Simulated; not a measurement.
Reactions of C4H7FSi (`C=C=C[SiH](C)F`).

Gas-phase electronic energies from the program, PBE0-D4/def2-TZVP geometries. CCSD(T)/CBS adds triple-zeta CCSD(T) − MP2 to the extrapolated MP2 energy (def2 sets, frozen cores). This one scheme is used for every species, atoms too. DFT in def2-TZVPP. No spin–orbit coupling; open shells (•) take unrestricted orbitals. Spin–orbit coupling would lower the free atoms: a little for C, F, Si. One conformer a species, not always the lowest.

```csv
reaction,MP2/CBS(def2) (eV),B2PLYP (eV),HF/CBS(def2) (eV),PBE-D4 (eV),CCSD(T)/CBS(def2) (eV)
`C=C=C[SiH](C)F` + `CB[SiH3]` → `CB[SiH](C)F` + `C=C=C[SiH3]`,0.19,0.18,0.16,0.20,0.19
`C=C=C[SiH](C)F` → `C=C=CF` + `C[SiH]`,5.51,5.05,5.03,4.91,5.16
`C=C=C[SiH](C)F` + H–F → `C[SiH](F)F` + `C=C=C`,-1.33,-1.48,-1.69,-1.29,-1.38
`C=C=C[SiH](C)F` → 4 C• + F• + 7 H• + Si•,56.61,55.18,41.88,56.84,55.61
`C=C=C[SiH](C)F` → `CC1(F)C=C1[SiH3]`,3.13,3.18,3.25,2.95,3.15
`C=C=C[SiH](C)F` → `C=C1CC1(F)[SiH3]`,3.40,3.35,3.46,3.05,3.34
`C=C=C[SiH](C)F` → `CC(F)C1=C[SiH2]1`,2.83,2.88,2.97,2.66,2.82
`C=C=C[SiH](C)F` + H₂O → `C[SiH](O)F` + `C=C=C`,-0.89,-1.01,-1.15,-0.85,-0.92
`C=C=C[SiH](C)F` + `[SiH3]Cl` → `C[SiH](F)[SiH2]Cl` + `C=C=C`,0.43,0.36,0.42,0.20,0.34
`C=C=C[SiH](C)F` → `C=C=CC` + `F[SiH]`,3.02,2.70,2.62,2.75,2.80
```

Largest T1 diagnostic: 0.015, for `F[SiH]`.

Wall times of runs on species here (2 to 13 atoms): PBE-D4/def2-TZVPP single point (18 runs), 0.2 to 3.8 s each; PBE0-D4/def2-TZVP vibrational analysis (13 runs), 0.8 s to 2.7 min each. They ran on 2 to 4 threads of various AMD EPYC, Arm Neoverse and Intel Xeon processors (where recorded). Some hosts were shared, and the program was a development build.
